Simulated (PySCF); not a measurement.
C₆H₈N (doublet state).
Atom-mapped SMILES: `[H]/[N:7]=[C:5](/[CH2:4][C:3]#[C:2][CH2:1])[CH3:6]` (hydrogens: H8, H9 on C1; H10, H11 on C4; H12, H13, H14 on C6; H15 on N7)

Structure used (GFN2-xTB), in Å, numbered top down from 1:
```xyz
15
C6H8N angstrom
C      3.0805   -0.9465    0.5639
C      1.9386   -0.6177   -0.0774
C      0.9197   -0.3379   -0.6934
C     -0.3255    0.0518   -1.3113
C     -1.1805    0.7643   -0.2813
C     -1.7162   -0.1065    0.8187
N     -1.3534    1.9987   -0.4278
H      3.1595   -1.8683    1.1120
H      3.9292   -0.2869    0.5431
H     -0.8540   -0.8339   -1.6783
H     -0.1355    0.7377   -2.1398
H     -2.4685   -0.7835    0.4131
H     -0.9126   -0.7081    1.2401
H     -2.1729    0.4901    1.6068
H     -1.9130    2.4548    0.2898
```

The hyperfine couplings belong to this conformer and change with its torsions.

The calculation used PySCF 2.14.0, UKS B3LYP, pcH-1 on C H N, non-relativistic, mean-field spin-orbit, GIAO. Geometry: GFN2-xTB, one conformer, isolated molecule. The geometry wasn't refined by DFT: couplings that depend on bond lengths, twists or pyramidal angles can differ widely from those at the functional's own minimum. Stability of the SCF solution: not tested.

Principal values of hyperfine tensors in MHz (contact and dipolar terms together), for some of the nuclei:

| atom | isotope | A1 | A2 | A3 |
| --- | --- | --- | --- | --- |
| C2 | 13C | -83.71 | -65.81 | -41.71 |
| H9 | 1H | -79.58 | -52.58 | -23.44 |
| H8 | 1H | -79.57 | -52.55 | -23.40 |
| C3 | 13C | 2.80 | 13.94 | 128.88 |
| C5 | 13C | 41.12 | 41.92 | 51.47 |
| H10 | 1H | 27.04 | 27.15 | 35.17 |
| H11 | 1H | 16.59 | 16.85 | 24.68 |
| C4 | 13C | -19.31 | -17.74 | -16.93 |

Task: Give the isotropic coupling of each nucleus in MHz and in mT (g = 2.0028), and the anisotropic part.

Result: a_iso = (A1 + A2 + A3)/3, Ti = Ai − a_iso; 1 mT corresponds to 28.031 MHz.

```
atom  a_iso (MHz)  a_iso (mT)      T1      T2     T3
  C2       -63.74      -2.274  -19.96   -2.07  22.03
  H9       -51.87      -1.850  -27.72   -0.71  28.42
  H8       -51.84      -1.849  -27.73   -0.70  28.44
  C3        48.54       1.732  -45.74  -34.60  80.33
  C5        44.84       1.599   -3.72   -2.92   6.63
 H10        29.79       1.063   -2.74   -2.63   5.38
 H11        19.37       0.691   -2.78   -2.52   5.31
  C4       -17.99      -0.642   -1.32    0.26   1.06
```

Task: What spin density at the nucleus of H9 lies behind its contact coupling (g_N = 5.58569)?

Result: a_FC = (2μ0/3) gₑ μB g_N μN ρ(0)/(2S·h) = 800.24 MHz × g_N × ρ(0)/(2S), with ρ in bohr⁻³. With a_FC = -51.87 MHz and 2S = 1, ρ(0) = -0.0116 bohr⁻³. In magnitude that is 3.6 % of the 1/π = 0.318 of a free hydrogen atom.

Task: C1 (13C, g_N = 1.40482) isn't in the table. Its spin density at the nucleus is 0.05536 bohr⁻³. What is its contact coupling?

Result: By the same relation, a_FC = 62.2 MHz. Its full tensor has the principal values 2.65, 3.70, 180.37 MHz.

Task: Which nucleus of the table has the largest anisotropic coupling, and what is its form?

Result: C3: -45.7, -34.6, 80.3 MHz, rhombic: the two smaller values differ by 14 % of the largest.

Task: In a single crystal, with the field along each principal axis of the tensor of H9 in turn, what first-order splitting does this nucleus give (isotropic g, quadrupole terms neglected)?

Result: 2 lines (I = 1/2), spaced by |A_i|/(g × 13.996): 2.84, 1.88, 0.84 mT along the axes of A1, A2 and A3.

Hardware: Arm Neoverse V1, one thread, shared host with 32 logical CPUs at a one-minute load of 25. Cost: 52 s (grids of density and orbitals included), 1.0 GiB resident at most.
